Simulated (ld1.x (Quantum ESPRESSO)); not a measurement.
## Scattering properties, TM potential for Md

```json
{
  "Element": "mendelevium",
  "Generator": "ld1.x (Quantum ESPRESSO) 7.5",
  "Type": "norm-conserving Troullier–Martins (Kleinman–Bylander form)",
  "Functional": "PBE",
  "Relativity": "scalar-relativistic",
  "Frozen core": "[Rn]",
  "Valence charge": "15",
  "Reference configuration": "5f13 6d0 7s1 7p0 (charge +1)",
  "Partial waves": "7s (bound): rc 2.60 bohr; 7p (bound, empty): rc 3.05 bohr; 6d (bound, empty): rc 2.60 bohr; 5f (bound): rc 1.25 bohr",
  "Local potential": "all-electron potential smoothed inside 2.35 bohr (lloc = -2)",
  "Core correction": "a·sin(br)/r model core, default radius (core density twice the valence density)"
}
```

The phase is arctan(r·u′/u) with u = r·R(r), unwrapped; energies in Ry, scanned from -3 to 5 Ry. A pole is an energy at which the radial function vanishes at the test radius. The pseudo phase is shifted by a multiple of π to meet the all-electron one at the reference energy, and phase errors are pseudo minus all-electron; the curves can meet again beyond the range given. Levels narrower than the energy grid can be missing from the lists of poles.

| channel | radius (bohr) | reference energy (Ry) | poles, all-electron | poles, pseudo | unbroken range about the reference energy with phases within 0.05 rad | phase error 1 Ry above the reference energy (rad) |
| --- | --- | --- | --- | --- | --- | --- |
| s | 3.29 | -0.71 | 0.66 | -0.22, 0.84 | below -0.4 | -3.101 |
| p | 3.29 | -0.38 | -2.31, 2.23 | 0.15, 3.82 | -1.7 to -0.2 | -1.871 |
| d | 3.29 | -0.45 | 0.15, 4.58 | 0.15, 4.50 | the whole range | -0.001 |
| f | 3.29 | -0.90 | -0.88, 2.66 | -0.88, 3.02 | below 0.5 | +0.013 |

Note: ghost state, extra bound levels that the all-electron valence spectrum of the same l lacks: s at -3.3 eV. A true bound ghost makes a file unfit for plane-wave use.

Phases in the p channel:

```tsv
E (Ry)	all-electron	pseudo
-3.00	1.337	-1.770
-2.52	1.108	-1.792
-2.04	-1.742	-1.822
-1.56	-1.824	-1.865
-1.08	-1.909	-1.936
-0.60	-2.070	-2.079
-0.12	-2.567	-2.691
0.36	-3.873	-5.361
0.84	-4.408	-6.773
1.32	-4.578	-7.412
1.80	-4.662	-7.616
2.28	-4.718	-7.714
2.76	-4.763	-7.773
3.24	-4.809	-7.814
3.72	-4.865	-7.848
4.20	-4.954	-7.878
4.68	-5.157	-7.910
```

The calculation behind this needed 2.6 s of wall time on one thread (processor not recorded).
